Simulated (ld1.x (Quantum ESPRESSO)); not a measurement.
Pseudopotential generation for At: PAW, PBEsol, scalar-relativistic.

Input for ld1.x (Quantum ESPRESSO) 7.5:

```
&input
   title='At', zed=85., rel=1, dft='PBESOL', iswitch=3,
   config='[Xe] 4f14 5d10 6s1.5 6p5.5',
   nld=3, rlderiv=2.65, eminld=-5.0, emaxld=5.0, deld=0.02
 /
 &inputp
   pseudotype=3, lpaw=.true., tm=.true., lloc=-1, rcloc=1.40,
   nlcc=.true., new_core_ps=.true., rcore=1.15,
   which_augfun='BESSEL', rmatch_augfun=1.35,
   file_pseudopw='At.UPF', file_wfcaegen='ae.wfc', file_wfcncgen='nc.wfc', file_beta='beta', file_chi='chi', file_wfcusgen='us.wfc'
 /
6
6S  1  0   1.50   0.00  1.50  1.95  0.0
6S  1  0   0.00   2.75  1.50  1.95  0.0
6P  2  1   5.50   0.00  1.95  2.45  0.0
6P  2  1   0.00   0.20  1.95  2.45  0.0
5D  3  2  10.00   0.00  1.45  1.65  0.0
5D  3  2   0.00   0.40  1.45  1.65  0.0
 &test
   configts(1)='5d10 6s1.5 6p5.5'
 /
```

Command:

```bash
ld1.x < At.in > At.out
```

The program printed (shortened: banner, matrices, multipoles, cross overlaps and the repeated all-electron block are left out):

```
Program LD1 v.7.5
     --------------------------- All-electron run ----------------------------

     At
     scalar relativistic calculation

     atomic number is 85.00
     dft =PBESOL   lsd =0 sic =0 latt =0  beta=0.20 tr2=1.0E-14
     Exchange-correlation= PBESOL
                           (   1   4  10   8   0   0   0)
     mesh =1285 r(mesh) = 100.21809 a.u. xmin = -7.00 dx = 0.01250
     1 Ry =  13.60569312 eV, c = 137.03599908

     n l     nl                  e(Ry)          e(Ha)          e(eV)
     1 0     1S 1( 2.00)     -7049.5071     -3524.7535    -95913.4301
     2 0     2S 1( 2.00)     -1278.0646      -639.0323    -17388.9546
     2 1     2P 1( 6.00)     -1086.7462      -543.3731    -14785.9350
     3 0     3S 1( 2.00)      -311.8662      -155.9331     -4243.1557
     3 1     3P 1( 6.00)      -257.6124      -128.8062     -3504.9950
     4 0     4S 1( 2.00)       -73.4732       -36.7366      -999.6538
     4 1     4P 1( 6.00)       -55.7111       -27.8556      -757.9888
     3 2     3D 1(10.00)      -204.8883      -102.4441     -2787.6472
     5 0     5S 1( 2.00)       -13.7717        -6.8859      -187.3739
     5 1     5P 1( 6.00)        -8.6447        -4.3224      -117.6175
     4 2     4D 1(10.00)       -35.9668       -17.9834      -489.3533
     4 3     4F 1(14.00)       -14.3611        -7.1805      -195.3923
     5 2     5D 1(10.00)        -2.9678        -1.4839       -40.3788
     6 0     6S 1( 1.50)        -1.4637        -0.7319       -19.9152
     6 1     6P 1( 5.50)        -0.5150        -0.2575        -7.0075

     final scf error:  9.7E-16 reached in  26 iterations

     Etot =  -45723.514775 Ry,  -22861.757388 Ha, -622100.110535 eV

     Ekin =   52269.029223 Ry,   26134.514611 Ha,  711156.371443 eV
     Encl = -114613.042117 Ry,  -57306.521058 Ha,-1559389.878932 eV
     Eh   =   17430.866950 Ry,    8715.433475 Ha,  237159.026592 eV
     Exc  =    -810.368832 Ry,    -405.184416 Ha,  -11025.629638 eV

     normalization and overlap integrals

     s(1S/1S) =  1.000000  <r> =   0.0153  <r2> =    0.0003  r(max) =   0.0093
     s(2S/2S) =  1.000000  <r> =   0.0643  <r2> =    0.0049  r(max) =   0.0541
     s(2P/2P) =  1.000000  <r> =   0.0588  <r2> =    0.0042  r(max) =   0.0454
     s(3S/3S) =  1.000000  <r> =   0.1659  <r2> =    0.0315  r(max) =   0.1526
     s(3P/3P) =  1.000000  <r> =   0.1685  <r2> =    0.0330  r(max) =   0.1545
     s(4S/4S) =  1.000000  <r> =   0.3633  <r2> =    0.1489  r(max) =   0.3438
     s(4P/4P) =  1.000000  <r> =   0.3886  <r2> =    0.1714  r(max) =   0.3614
     s(3D/3D) =  1.000000  <r> =   0.1528  <r2> =    0.0273  r(max) =   0.1249
     s(5S/5S) =  1.000000  <r> =   0.7882  <r2> =    0.6952  r(max) =   0.7370
     s(5P/5P) =  1.000000  <r> =   0.8947  <r2> =    0.9006  r(max) =   0.8145
     s(4D/4D) =  1.000000  <r> =   0.4065  <r2> =    0.1905  r(max) =   0.3706
     s(4F/4F) =  1.000000  <r> =   0.4178  <r2> =    0.2072  r(max) =   0.3270
     s(5D/5D) =  1.000000  <r> =   1.1213  <r2> =    1.4438  r(max) =   0.9703
     s(6S/6S) =  1.000000  <r> =   1.9427  <r2> =    4.2535  r(max) =   1.7029
     s(6P/6P) =  1.000000  <r> =   2.6002  <r2> =    7.7601  r(max) =   2.1594

     ------------------------ End of All-electron run ------------------------

     --------------------- Generating PAW atomic setup --------------------

      Generating local potential from pseudized AE potential:
      Matching radius rcloc =   1.4000

      Local pseudo, rcloc= 1.394 Estimated cut-off energy=    12.96 Ry

      Computing core charge for nlcc:

       r > 1.16 : true rho core
      Core charge pseudized with two Bessel functions
      Integrated core pseudo-charge :  15.67
      Wfc-us  6S rcutus= 1.930  Estimated cut-off energy=    12.64 Ry
      Wfc-us  6S rcutus= 1.930  Estimated cut-off energy=    21.76 Ry
      Wfc-us  6P rcutus= 2.478  Estimated cut-off energy=    12.58 Ry
      Wfc-us  6P rcutus= 2.478  Estimated cut-off energy=    14.22 Ry
      Wfc-us  5D rcutus= 1.661  Estimated cut-off energy=    43.77 Ry
      Wfc-us  5D rcutus= 1.661  Estimated cut-off energy=    74.74 Ry

     Required augmentation: BESSEL   radius:    1.350000
     Suggested rho cutoff for augmentation:  53.69 Ry

     Estimated PAW energy = -972.098193 Ryd

     ------------------- End of pseudopotential generation -------------------

     Computing logarithmic derivative in   2.65413
     Computing logarithmic derivative in   2.65413
     Computing the partial wave expansion
     R is outside the sphere for l=    0 j= 0.00
     R is outside the sphere for l=    0 j= 0.00
     R is outside the sphere for l=    1 j= 0.00
     R is outside the sphere for l=    1 j= 0.00
     R is outside the sphere for l=    2 j= 0.00
     R is outside the sphere for l=    2 j= 0.00

     ---------------------- Testing the pseudopotential ----------------------

     At
     scalar relativistic calculation

     atomic number is 85.00   valence charge is 17.00
     dft = SLA  PW   PSX  PSC   lsd =0 sic =0 latt =0  beta=0.20 tr2=1.0E-14
     mesh =1285 r(mesh) = 100.21809 xmin = -7.00 dx = 0.01250

     n l     nl             e AE (Ry)        e PS (Ry)    De AE-PS (Ry)
     3 2     5D   1(10.00)       -2.96779       -2.96779       -0.00000
     1 0     6S   1( 1.50)       -1.46374       -1.46374        0.00001
     2 1     6P   1( 5.50)       -0.51504       -0.51504        0.00000

     eps = 3.3E-15  iter =  6

     Etot =  -45723.514775 Ry,  -22861.757388 Ha, -622100.110535 eV
     Etotps =  -972.098213 Ry,    -486.049106 Ha,  -13226.069968 eV

     Ekin =     378.916280 Ry,     189.458140 Ha,    5155.418621 eV
     Encl =    -703.403028 Ry,    -351.701514 Ha,   -9570.285735 eV
     Ehrt =     162.757426 Ry,      81.378713 Ha,    2214.427597 eV
     Ecxc =    -810.368891 Ry,    -405.184446 Ha,  -11025.630451 eV
     (Ecc =     -36.846414 Ry,     -18.423207 Ha,    -501.320995 eV)

     ---------------------- End of pseudopotential test ----------------------
```

Note: ghost states, extra bound levels that the all-electron valence spectrum of the same l lacks: s at -224.4 eV, p at -66.1 eV (d not tested). A true bound ghost makes a file unfit for plane-wave use. Its overlap operator is not positive definite in a basis up to 400 Ry (lowest eigenvalue d -3.06), so the file is unfit for use: the generalised eigenproblem breaks down once the basis is large enough, and its test numbers describe a broken file.

Generation and configuration tests took about 2.2 s on one core of a shared server CPU.

Transferability test of the new file with ld1.x, input:

```
&input
   title='At', zed=85., rel=1, dft='PBESOL', iswitch=2,
   config='[Xe] 4f14 5d10 6s1.5 6p5.5'
 /
 &test
   file_pseudo='At.UPF', nconf=8,
   configts(1)='5d10 6s1.5 6p5.5',
   configts(2)='5d10 6s2 6p5',
   configts(3)='5d10 6s2 6p4',
   configts(4)='5d10 6s2 6p3',
   configts(5)='5d10 6s1 6p5',
   configts(6)='5d10 6s2 6p2',
   configts(7)='5d10 6s1 6p6',
   configts(8)='5d9 6s2 6p6'
 /
```

```bash
ld1.x < At.test.in > At.test.out
```

Pseudopotential blocks of its output, shortened (energy terms left out):

```
     ---------------------- Testing the pseudopotential ----------------------

     n l     nl             e AE (Ry)        e PS (Ry)    De AE-PS (Ry)
     3 2     5D   1(10.00)       -2.96779       -2.96779       -0.00000
     1 0     6S   1( 1.50)       -1.46374       -1.46374        0.00001
     2 1     6P   1( 5.50)       -0.51504       -0.51504        0.00000

     eps = 3.2E-15  iter =  6

     Etot =  -45723.514775 Ry,  -22861.757388 Ha, -622100.110536 eV
     Etotps =  -972.098213 Ry,    -486.049106 Ha,  -13226.069966 eV

     ---------------------- End of pseudopotential test ----------------------

          ---------------------- Testing the pseudopotential ----------------------

     n l     nl             e AE (Ry)        e PS (Ry)    De AE-PS (Ry)
     3 2     5D   1(10.00)       -2.91043       -2.91151        0.00108
     1 0     6S   1( 2.00)       -1.42844       -1.42906        0.00062
     2 1     6P   1( 5.00)       -0.49190       -0.49060       -0.00130

     eps = 8.5E-15  iter = 22

     Etot =  -45723.986014 Ry,  -22861.993007 Ha, -622106.522073 eV
     Etotps =  -972.570024 Ry,    -486.285012 Ha,  -13232.489292 eV
     dEtot_ae =      -0.471239 Ry
     dEtot_ps =      -0.471812 Ry,   Delta E=       0.000573 Ry

     ---------------------- End of pseudopotential test ----------------------

          ---------------------- Testing the pseudopotential ----------------------

     n l     nl             e AE (Ry)        e PS (Ry)    De AE-PS (Ry)
     3 2     5D   1(10.00)       -3.56986       -3.56891       -0.00095
     1 0     6S   1( 2.00)       -2.05400       -2.05222       -0.00178
     2 1     6P   1( 4.00)       -1.06659       -1.05830       -0.00829  !

     eps = 5.7E-15  iter = 36

     Etot =  -45723.212856 Ry,  -22861.606428 Ha, -622096.002716 eV
     Etotps =  -971.800492 Ry,    -485.900246 Ha,  -13222.019274 eV
     dEtot_ae =       0.301919 Ry
     dEtot_ps =       0.297720 Ry,   Delta E=       0.004199 Ry

     ---------------------- End of pseudopotential test ----------------------
```

The test run then stopped with an error in new_paw_hamiltonian: “negative rho”.
